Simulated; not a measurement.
The numbers below are computed, except where a source is named.
Ionisation ladder of lanthanum, from La I to La XII. Each ion is in the ground configuration listed by NIST, and IE = E(next ion) - E(this ion). Code: a radial shooting solver on a logarithmic mesh with Libxc functionals. Model: Dirac Kohn-Sham, PBE, spin-unpolarised, spherical densities, finite nucleus; open shells fill j = l - 1/2 first; Fermi nuclear charge, rms radius 4.855 fm.

| species | configuration | E (hartree) | IE, Delta-SCF (eV) | -e(HOMO) (eV) | HOMO | IE, NIST (eV) | kind | error (eV) |
|---|---|---|---|---|---|---|---|---|
| La I | [Xe] 5d1 6s2 | -8497.1360 | 5.919 | 3.172 | 5d3/2 | 5.577 | exp. | +0.343 |
| La II | [Xe] 5d2 | -8496.9185 | 10.899 | 7.222 | 5d3/2 | 11.185 | exp. | -0.286 |
| La III | [Xe] 5d1 | -8496.5180 | 19.084 | 14.804 | 5d3/2 | 19.177 | exp. | -0.093 |
| La IV | [Xe] | -8495.8166 | 49.942 | 43.914 | 5p3/2 | 50.0 | semi-emp. | -0.008 |
| La V | [Kr] 4d10 5s2 5p5 | -8493.9813 | 62.348 | 56.061 | 5p3/2 | 62 | semi-emp. | +0.748 |
| La VI | [Kr] 4d10 5s2 5p4 | -8491.6900 | 75.231 | 68.715 | 5p3/2 | 74 | theory | +1.231 |
| La VII | [Kr] 4d10 5s2 5p3 | -8488.9254 | 88.533 | 81.816 | 5p3/2 | 88 | theory | +0.533 |
| La VIII | [Kr] 4d10 5s2 5p2 | -8485.6719 | 105.90 | 98.777 | 5p1/2 | 105 | theory | +0.9 |
| La IX | [Kr] 4d10 5s2 5p1 | -8481.7802 | 120.36 | 113.07 | 5p1/2 | 119 | theory | +1.4 |
| La X | [Kr] 4d10 5s2 | -8477.3569 | 153.60 | 145.63 | 5s1/2 | 151 | semi-emp. | +2.2 |
| La XI | [Kr] 4d10 5s1 | -8471.7123 | 169.80 | 161.63 | 5s1/2 | 168.8 | semi-emp. | +1.0 |
| La XII | [Kr] 4d10 | -8465.4724 | 276.25 | 261.94 | 4d5/2 | 275 | theory | +1.2 |

Reference values: NIST Atomic Spectra Database (exp. = measured, semi-emp. = semi-empirical, theory = theoretical value adopted there). Errors are taken from the NIST values before rounding. The ionisation energy per charge of the ion left behind rises most, in proportion, at La IV ([Xe]), from 6.361 to 12.486 eV. Against the entries that are not theoretical the mean signed error is +0.9 % and the largest +6.1 %. Spin polarisation and multiplet splitting are left out, so open shells lie too high by an amount that depends on their filling.

Beside tabulated values, note that spin-unpolarised runs miss the spin-polarisation part of the exchange energy of open shells.

Time and hardware: 13 timed runs behind this took 0.14 to 5.6 s of wall time each (median 0.16 s), on one thread (processor not recorded).
